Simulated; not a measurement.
Es+, configuration [Rn] 5f11 7s1 (the NIST ground configuration). Calculated with a radial shooting solver on a logarithmic mesh with Libxc functionals: scalar-relativistic Kohn-Sham, r2SCAN, spin-polarised, spherical densities, finite nucleus; open shells are filled with parallel spins first (spin-orbit coupling, left out, can overturn this in heavy ions); meta-GGA in the generalised Kohn-Sham scheme; Fermi nuclear charge, rms radius 5.85 fm (estimated from 0.836 A^(1/3) + 0.57 fm).

Local quantities along the radius. ELF = 1/(1 + alpha^2) is the electron localisation function; alpha = (tau - tau_W)/tau_unif compares the Pauli kinetic energy density with that of the uniform gas (summed over spins). tau is taken from the large components.

```
   r/bohr * ELF (the largest magnitude, 1, reaches the edge; | marks zero)
0.0005966 |                                                      *
0.0008216 |                                                      *
 0.001131 |                                                      *
 0.001558 |                                                      *
 0.002146 |                                                      *
 0.002955 |                                                      *
 0.004069 |                                                      *
 0.005604 |                                                     *
 0.007656 |                                                  *
  0.01054 |                                      *
  0.01452 |                    *
  0.01999 |                    *
  0.02754 |                                  *
  0.03792 |                                        *
  0.05222 |                            *
  0.07191 |                   *
  0.09904 |                                   *
   0.1364 |                                *
   0.1878 |                 *
   0.2587 |                                    *
   0.3562 |                              *
   0.4905 |                 *
   0.6755 |                                  *
   0.9303 |                         *
    1.271 |                         *
     1.75 |                          *
     2.41 |           *
    3.319 |        *
    4.571 |                             *
    6.295 |                                   *
    8.669 |            *
```

On this mesh the ELF has minima near r = 0.017, 0.072, 0.19, 0.49, 1.1, 2.8 bohr, which separate the shells, and maxima near 0.038 (0.75), 0.12 (0.70), 0.30 (0.71), 0.68 (0.64), 1.5 (0.52), 5.4 (0.65).

Cost: the run behind this took 0.43 s of wall time on one thread (processor not recorded).
